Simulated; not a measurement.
Species: Nd13+. Configuration: [Kr] 4d10 5s1. Method: scalar-relativistic Kohn-Sham, PBE, spin-polarised, spherical densities, finite nucleus; open shells are filled with parallel spins first (spin-orbit coupling, left out, can overturn this in heavy ions); Fermi nuclear charge, rms radius 4.9123 fm; computed with a radial shooting solver on a logarithmic mesh with Libxc functionals.

Unscreened Slater integrals over Kohn-Sham orbitals (hartree). They are taken over the spin-up orbitals. Empty in this configuration: 4f.

| integral | value |
|---|---|
| F0(5s,5s) | 0.74278 |
| F0(5s,4d) | 0.88878 |
| G2(5s,4d) | 0.10694 |
| F0(5s,4p) | 0.89945 |
| G1(5s,4p) | 0.082557 |
| F0(5s,4s) | 0.90693 |
| G0(5s,4s) | 0.058968 |
| F0(5s,4f) | 0.87114 |
| G3(5s,4f) | 0.13570 |
| F0(4d,4d) | 1.3437 |
| F2(4d,4d) | 0.68886 |
| F4(4d,4d) | 0.46385 |
| F0(4d,4p) | 1.3852 |
| F2(4d,4p) | 0.71534 |
| G1(4d,4p) | 0.90736 |
| G3(4d,4p) | 0.57124 |
| F0(4d,4s) | 1.4159 |
| G2(4d,4s) | 0.70757 |
| F0(4d,4f) | 1.2815 |
| F2(4d,4f) | 0.64366 |
| F4(4d,4f) | 0.41878 |
| G1(4d,4f) | 0.75048 |
| G3(4d,4f) | 0.48386 |
| G5(4d,4f) | 0.34587 |
| F0(4p,4p) | 1.4326 |
| F2(4p,4p) | 0.75371 |
| F0(4p,4s) | 1.4664 |
| G1(4p,4s) | 0.99926 |
| F0(4p,4f) | 1.3201 |
| F2(4p,4f) | 0.66968 |
| G2(4p,4f) | 0.58940 |
| G4(4p,4f) | 0.41171 |
| F0(4s,4s) | 1.5036 |
| F0(4s,4f) | 1.3486 |
| G3(4s,4f) | 0.49119 |
| F0(4f,4f) | 1.2357 |
| F2(4f,4f) | 0.62723 |
| F4(4f,4f) | 0.40260 |
| F6(4f,4f) | 0.29240 |

Timing: the calculation behind this took 7.2 s of wall time on one thread (processor not recorded).
